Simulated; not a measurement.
Molecular dynamics of SiC₁₈Cl₂

input.yaml

```yaml
accuracy: low
crystal:
  lattice:
    - [7.398, 0.0, 0.0]
    - [-3.699, 6.406856, 0.0]
    - [0.0, 0.0, 13.0]
  atoms:
    - { symbol: C, position: [-7.56e-05, -0.00218993, 0.07632056] }
    - { symbol: C, position: [0.21982077, 0.10884271, 0.08519897] }
    - { symbol: C, position: [-0.00610238, 0.32779738, 0.06319113] }
    - { symbol: C, position: [0.21655047, 0.4438721, 0.06210305] }
    - { symbol: C, position: [-0.002406, 0.66429502, 0.05932504] }
    - { symbol: C, position: [0.21871006, 0.77747556, 0.06326491] }
    - { symbol: C, position: [0.32872885, -0.00217303, 0.07626838] }
    - { symbol: C, position: [0.55473601, 0.10746387, 0.07628538] }
    - { symbol: C, position: [0.33601484, 0.34124319, 0.09224524] }
    - { symbol: C, position: [0.5582727, 0.44391608, 0.06255305] }
    - { symbol: C, position: [0.32536709, 0.66142632, 0.06216303] }
    - { symbol: C, position: [0.54744024, 0.76415254, 0.09205314] }
    - { symbol: C, position: [0.66360066, -0.00357875, 0.08512837] }
    - { symbol: C, position: [0.8835477, 0.10743824, 0.07621589] }
    - { symbol: C, position: [0.66483154, 0.32786784, 0.06344802] }
    - { symbol: C, position: [0.8859312, 0.4409476, 0.0592729] }
    - { symbol: C, position: [0.6669629, 0.66141935, 0.06260569] }
    - { symbol: C, position: [0.88961028, 0.77741416, 0.06351077] }
    - { symbol: Si, position: [0.43950866, 0.55160095, 0.22293752] }
    - { symbol: Cl, position: [0.20998702, 0.54941175, 0.31489725] }
    - { symbol: Cl, position: [0.66316599, 0.55112486, 0.31839684] }
basis:
  ecutwfc: 420.0
kpoints:
  mp_grid: { grid: [2, 2, 1] }
hamiltonian:
  xc: pbesol
  pseudopotentials: { kind: paw, paw: { folder: soft_1 } }
scf:
  occupations: { method: fermi_dirac, width: 0.05 }
  lower_state_search: "off"
md:
  timestep: 1
  n_steps: 140
  ensemble: nvt_langevin
  temperature: 700.0
  initial_velocities: maxwell_boltzmann
  seed: 103306
  friction: 0.05
```

Launched with:

```bash
$ dft run input.yaml --threads 1 --pin off --max-ram 3072MiB --backend cpu --events-out ev --progress --plain --runs-dir out
```

It starts from a relaxed structure.

Output, in part (step lines):

```
md step     0: t =     0.00 fs  T =   666.7 K  F+E_penalty+E_count = -7183.50483781 eV  E_kin = 1.809640 eV  (11 SCF iters)
md step     1: t =     1.00 fs  T =   611.4 K  F+E_penalty+E_count = -7183.45415940 eV  E_kin = 1.659560 eV  (8 SCF iters)
md step     2: t =     2.00 fs  T =   627.0 K  F+E_penalty+E_count = -7183.31878909 eV  E_kin = 1.701951 eV  (8 SCF iters)
md step     3: t =     3.00 fs  T =   587.0 K  F+E_penalty+E_count = -7183.12420902 eV  E_kin = 1.593519 eV  (8 SCF iters)
md step     4: t =     4.00 fs  T =   605.1 K  F+E_penalty+E_count = -7182.90538592 eV  E_kin = 1.642539 eV  (8 SCF iters)
md step     5: t =     5.00 fs  T =   537.8 K  F+E_penalty+E_count = -7182.68813889 eV  E_kin = 1.459903 eV  (6 SCF iters)
md step     6: t =     6.00 fs  T =   533.4 K  F+E_penalty+E_count = -7182.51097237 eV  E_kin = 1.447802 eV  (6 SCF iters)
md step     7: t =     7.00 fs  T =   542.8 K  F+E_penalty+E_count = -7182.39363164 eV  E_kin = 1.473392 eV  (7 SCF iters)
[... lines left out ...]
md step   140: t =   140.00 fs  T =   866.7 K  F+E_penalty+E_count = -7182.14805951 eV  E_kin = 2.352554 eV  (8 SCF iters)
```

The steps, from the saved trajectory:

```json
{"time (fs)": "0", "T (K)": "667", "potential energy less start (eV)": "0.000"}
{"time (fs)": "4", "T (K)": "605", "potential energy less start (eV)": "0.599"}
{"time (fs)": "8", "T (K)": "480", "potential energy less start (eV)": "1.184"}
{"time (fs)": "12", "T (K)": "613", "potential energy less start (eV)": "1.212"}
{"time (fs)": "16", "T (K)": "645", "potential energy less start (eV)": "1.068"}
{"time (fs)": "20", "T (K)": "805", "potential energy less start (eV)": "1.104"}
{"time (fs)": "24", "T (K)": "629", "potential energy less start (eV)": "1.197"}
{"time (fs)": "28", "T (K)": "567", "potential energy less start (eV)": "1.469"}
{"time (fs)": "32", "T (K)": "687", "potential energy less start (eV)": "1.486"}
{"time (fs)": "36", "T (K)": "703", "potential energy less start (eV)": "1.136"}
{"time (fs)": "40", "T (K)": "879", "potential energy less start (eV)": "1.157"}
{"time (fs)": "44", "T (K)": "721", "potential energy less start (eV)": "1.492"}
{"time (fs)": "48", "T (K)": "857", "potential energy less start (eV)": "1.395"}
{"time (fs)": "52", "T (K)": "882", "potential energy less start (eV)": "1.513"}
{"time (fs)": "56", "T (K)": "849", "potential energy less start (eV)": "1.538"}
{"time (fs)": "60", "T (K)": "662", "potential energy less start (eV)": "1.866"}
{"time (fs)": "64", "T (K)": "990", "potential energy less start (eV)": "1.385"}
{"time (fs)": "68", "T (K)": "884", "potential energy less start (eV)": "1.681"}
{"time (fs)": "72", "T (K)": "728", "potential energy less start (eV)": "1.845"}
{"time (fs)": "76", "T (K)": "777", "potential energy less start (eV)": "1.352"}
{"time (fs)": "80", "T (K)": "708", "potential energy less start (eV)": "1.354"}
{"time (fs)": "84", "T (K)": "719", "potential energy less start (eV)": "1.698"}
{"time (fs)": "88", "T (K)": "826", "potential energy less start (eV)": "1.327"}
{"time (fs)": "92", "T (K)": "864", "potential energy less start (eV)": "1.292"}
{"time (fs)": "96", "T (K)": "756", "potential energy less start (eV)": "1.626"}
{"time (fs)": "100", "T (K)": "754", "potential energy less start (eV)": "1.290"}
{"time (fs)": "104", "T (K)": "653", "potential energy less start (eV)": "1.433"}
{"time (fs)": "108", "T (K)": "669", "potential energy less start (eV)": "1.327"}
{"time (fs)": "112", "T (K)": "687", "potential energy less start (eV)": "1.149"}
{"time (fs)": "116", "T (K)": "634", "potential energy less start (eV)": "1.715"}
{"time (fs)": "120", "T (K)": "704", "potential energy less start (eV)": "1.526"}
{"time (fs)": "124", "T (K)": "833", "potential energy less start (eV)": "1.253"}
{"time (fs)": "128", "T (K)": "722", "potential energy less start (eV)": "1.350"}
{"time (fs)": "132", "T (K)": "841", "potential energy less start (eV)": "1.379"}
{"time (fs)": "136", "T (K)": "990", "potential energy less start (eV)": "0.786"}
{"time (fs)": "140", "T (K)": "867", "potential energy less start (eV)": "1.357"}
```

All steps were run. The mean temperature of the second half is 11 % above the set value. A run of 0.14 ps of so small a system gives no equilibrium averages. Limits of this set-up: coarse k mesh, slab without dipole correction, no dispersion correction for a molecule that may bind weakly, PAW files made for another functional, low accuracy level.

Mean squared displacements from the first frame to the last, about the centre of mass: C 0.06 Å², Si 0.19 Å², Cl 0.76 Å².

Last frame:

```xyz
21
Lattice="7.3980 0.0000 0.0000 -3.6990 6.4069 0.0000 0.0000 0.0000 13.0000" Properties=species:S:1:pos:R:3
C 0.190 0.058 0.950
C 1.345 0.804 0.925
C -1.090 2.120 0.843
C 0.144 2.819 0.773
C -2.248 4.322 1.037
C -1.041 5.031 0.906
C 2.550 0.043 0.960
C 3.820 0.756 0.988
C 1.463 2.212 0.701
C 2.584 2.888 0.691
C 0.148 4.295 0.864
C 1.369 5.032 0.943
C 5.092 -0.004 1.055
C 6.260 0.728 1.021
C 3.821 2.250 0.962
C 5.048 2.869 1.003
C 2.628 4.351 0.851
C 3.910 4.974 0.973
Si 1.325 3.271 3.337
Cl -0.563 3.988 3.833
Cl 2.456 2.940 5.000
```

Time of the run: 18 min on 1 thread of Arm Neoverse V1 (shared host), peak memory 0.81 GiB.
